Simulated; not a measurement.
`CCCCCCCC(C)C`, one more setting.

```yaml
crystal:
  periodic: [false, false, false]
  atoms:
    - {symbol: C, position_ang: [1.099848, -1.969001, -3.907145]}
    - {symbol: C, position_ang: [-0.003425, -1.691317, -2.971741]}
    - {symbol: C, position_ang: [0.101469, -0.432500, -2.124520]}
    - {symbol: C, position_ang: [1.263207, -0.358153, -1.241661]}
    - {symbol: C, position_ang: [1.396320, 0.909941, -0.431442]}
    - {symbol: C, position_ang: [0.223082, 1.341994, 0.420145]}
    - {symbol: C, position_ang: [-0.155964, 0.336166, 1.455260]}
    - {symbol: C, position_ang: [-1.280216, 0.625270, 2.336762]}
    - {symbol: C, position_ang: [-1.638740, -0.499196, 3.257528]}
    - {symbol: C, position_ang: [-1.046807, 1.957183, 3.215623]}
    - {symbol: H, position_ang: [2.059114, -2.052287, -3.430926]}
    - {symbol: H, position_ang: [1.014181, -2.872352, -4.583905]}
    - {symbol: H, position_ang: [1.136743, -1.092072, -4.639269]}
    - {symbol: H, position_ang: [-0.976126, -1.682641, -3.530997]}
    - {symbol: H, position_ang: [-0.055785, -2.548435, -2.239664]}
    - {symbol: H, position_ang: [0.101751, 0.407156, -2.836078]}
    - {symbol: H, position_ang: [-0.796358, -0.248573, -1.611298]}
    - {symbol: H, position_ang: [1.192705, -1.224400, -0.489317]}
    - {symbol: H, position_ang: [2.235960, -0.526256, -1.760860]}
    - {symbol: H, position_ang: [1.645621, 1.766482, -1.164330]}
    - {symbol: H, position_ang: [2.369208, 0.821182, 0.177171]}
    - {symbol: H, position_ang: [-0.692248, 1.567641, -0.228459]}
    - {symbol: H, position_ang: [0.462581, 2.303026, 0.874894]}
    - {symbol: H, position_ang: [0.786491, 0.124814, 2.078435]}
    - {symbol: H, position_ang: [-0.325716, -0.656229, 0.976322]}
    - {symbol: H, position_ang: [-2.094119, 0.960547, 1.689543]}
    - {symbol: H, position_ang: [-1.910839, -1.295981, 2.715136]}
    - {symbol: H, position_ang: [-2.587017, -0.218914, 3.834327]}
    - {symbol: H, position_ang: [-0.885994, -0.726122, 3.867985]}
    - {symbol: H, position_ang: [-0.155708, 1.808553, 3.864691]}
    - {symbol: H, position_ang: [-0.817061, 2.763641, 2.617230]}
    - {symbol: H, position_ang: [-1.897118, 2.148948, 3.824115]}
basis:
  gaussian: {orbitals: pcseg-2, nuclear_model: gaussian}
hamiltonian: {xc: {name: r2SCAN}}
output: {forces: true}
```

```sh
$ dft run in.yaml --threads 4 --pin off --events-out ev --progress --plain --max-ram 41984MiB --backend cuda --devices 0, --max-vram 37GiB
```

Shortened log:

```
Functional definition: r2SCAN
2744 factors; their error is unknown
mean field evaluation 1: about -10688.2890 eV, gradient 1.2e2 eV
mean field evaluation 2: about -10640.1538 eV, gradient 1.8e2 eV
mean field evaluation 4: about -10725.5439 eV, gradient 1.2e1 eV
mean field evaluation 8: about -10725.8592 eV, gradient 3.6e-1 eV
mean field evaluation 16: about -10725.7083 eV, gradient 1.3e-2 eV
mean field -10725.70828808 eV, -394.1625094406 hartree, gradient 3.0e-5 eV, S^2 0.000000; 0 other end points of the search recorded, 0 dependent functions left out
reference -10725.70831500 eV, -394.1625104302 hartree; 41, 41 occupied and 567, 567 virtual orbitals, 2744 factors
Total energy: -10725.70831500 eV, -394.1625104302 hartree
Atom 0 at     1.099848    -1.969001    -3.907145 Å, force     0.656071     0.745070    -2.943082 eV/Å
Atom 1 at    -0.003425    -1.691317    -2.971741 Å, force    -1.883777    -1.653305     1.403562 eV/Å
Atom 2 at     0.101469    -0.432500    -2.124520 Å, force     0.126763     0.589113    -2.626668 eV/Å
Atom 3 at     1.263207    -0.358153    -1.241661 Å, force     1.528808    -1.621080     1.992745 eV/Å
Atom 4 at     1.396320     0.909941    -0.431442 Å, force     2.139402     1.666900    -0.776511 eV/Å
Atom 5 at     0.223082     1.341994     0.420145 Å, force    -1.157224     0.661793    -0.996283 eV/Å
Atom 6 at    -0.155964     0.336166     1.455260 Å, force     2.689679    -2.061428     0.264583 eV/Å
Atom 7 at    -1.280216     0.625270     2.336762 Å, force    -0.824204     3.168147     1.488390 eV/Å
Atom 8 at    -1.638740    -0.499196     3.257528 Å, force    -4.035442     3.749778    -0.197870 eV/Å
Atom 9 at    -1.046807     1.957183     3.215623 Å, force     1.163779    -3.204591     0.382183 eV/Å
Atom 10 at     2.059114    -2.052287    -3.430926 Å, force     0.511858     0.068170     0.271605 eV/Å
Atom 11 at     1.014181    -2.872352    -4.583905 Å, force    -0.339861     0.777638     0.996685 eV/Å
Atom 12 at     1.136743    -1.092072    -4.639269 Å, force     0.342803    -0.950922     0.751226 eV/Å
Atom 13 at    -0.976126    -1.682641    -3.530997 Å, force     0.675586    -0.019849     0.513933 eV/Å
Atom 14 at    -0.055785    -2.548435    -2.239664 Å, force    -0.250813     0.500673    -0.585145 eV/Å
Atom 15 at     0.101751     0.407156    -2.836078 Å, force     0.327585     0.194424    -0.044870 eV/Å
Atom 16 at    -0.796358    -0.248573    -1.611298 Å, force    -1.328144    -0.195755     1.011808 eV/Å
Atom 17 at     1.192705    -1.224400    -0.489317 Å, force     0.162046     0.841301    -0.936506 eV/Å
Atom 18 at     2.235960    -0.526256    -1.760860 Å, force    -0.709547     0.105558     0.123510 eV/Å
Atom 19 at     1.645621     1.766482    -1.164330 Å, force    -0.422670    -1.046739     0.912312 eV/Å
Atom 20 at     2.369208     0.821182     0.177171 Å, force    -1.448567     0.142544    -0.464129 eV/Å
Atom 21 at    -0.692248     1.567641    -0.228459 Å, force     1.058294    -0.299845     0.565241 eV/Å
Atom 22 at     0.462581     2.303026     0.874894 Å, force     0.078281     0.048026     0.128781 eV/Å
Atom 23 at     0.786491     0.124814     2.078435 Å, force    -0.998388     0.281305    -0.513348 eV/Å
Atom 24 at    -0.325716    -0.656229     0.976322 Å, force    -0.065110     0.505443     0.042598 eV/Å
Atom 25 at    -2.094119     0.960547     1.689543 Å, force    -0.551931    -0.545421    -0.022217 eV/Å
Atom 26 at    -1.910839    -1.295981     2.715136 Å, force    -0.844254    -3.295966    -2.004135 eV/Å
Atom 27 at    -2.587017    -0.218914     3.834327 Å, force     1.397941    -0.332827    -0.385089 eV/Å
Atom 28 at    -0.885994    -0.726122     3.867985 Å, force     3.015760    -0.885899     2.686854 eV/Å
Atom 29 at    -0.155708     1.808553     3.864691 Å, force    -0.520380    -0.033025    -0.141045 eV/Å
Atom 30 at    -0.817061     2.763641     2.617230 Å, force     0.231042     1.886185    -1.389391 eV/Å
Atom 31 at    -1.897118     2.148948     3.824115 Å, force    -0.725389     0.214584     0.490274 eV/Å
Dipole moment:    -0.024478     0.000259    -0.020989 e Å
```

Run time 7.5 s (4 threads of an AMD EPYC 7R13 on a shared host and a share of an NVIDIA H100 80 GB); peak host memory 1.8 GiB.
